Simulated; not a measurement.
`C[SiH](Cl)[SiH2]F` and `C[SiH](Cl)[SeH]` differ in one atom or group.

PBE0-D4/def2-TZVP geometries, multiplicity 1. Each molecule was computed in one conformer, which needn't be the lowest.

Scalar relativity is left out up to krypton. Spin–orbit coupling is left out; it splits and shifts lone-pair levels of the heavy atoms by tenths of an eV.

```tsv
property	`C[SiH](Cl)[SiH2]F`
HOMO–LUMO gap (B3LYP/def2-TZVPP) / eV	6.77
LUMO energy (B3LYP/def2-TZVPP) / eV	-1.06
size of the dipole moment (B3LYP/def2-TZVPP) / D	1.12
HOMO energy (PBE/def2-TZVPP) / eV	-6.80
LUMO energy (ωB97M-V/def2-TZVPP) / eV	0.90
size of the dipole moment (PBE/def2-TZVPP) / D	1.16
```

(1) What does the change do to each property? (Estimate.)

Results:

(1) The program gave:
```
                                        property  `C[SiH](Cl)[SeH]`  shift
           HOMO–LUMO gap (B3LYP/def2-TZVPP) / eV               6.65  -0.12
             LUMO energy (B3LYP/def2-TZVPP) / eV              -0.35   0.71
size of the dipole moment (B3LYP/def2-TZVPP) / D               1.85   0.73
               HOMO energy (PBE/def2-TZVPP) / eV              -6.10   0.70
           LUMO energy (ωB97M-V/def2-TZVPP) / eV               1.79   0.89
  size of the dipole moment (PBE/def2-TZVPP) / D               1.83   0.67
```

The zero-point energy changes by -30.9 kJ/mol with -6 modes. Dipoles are sizes alone; their direction can turn.

Positive LUMOs are unbound, so they and the gaps depend on the basis.

B3LYP here is the variant with VWN-RPA as its local correlation; programs differ in this.

Wall times of runs on species here (9 to 11 atoms): PBE0-D4/def2-TZVPP single point (2 runs), 2.1 to 4.8 s each; B97M-V/def2-TZVPP single point (2 runs), 3.4 to 13 s each; wB97M-V/def2-TZVPP single point (2 runs), 6.5 to 16 s each; PBE0-D4/def2-TZVP relaxation (2 runs), 17 to 37 s each; PBE0-D4/def2-TZVP vibrational analysis (2 runs), 85 s to 3.8 min each. They ran on 4 threads of Arm Neoverse V1 or Intel Xeon Platinum 8581C. The hosts were shared with other jobs. The program was a development build.
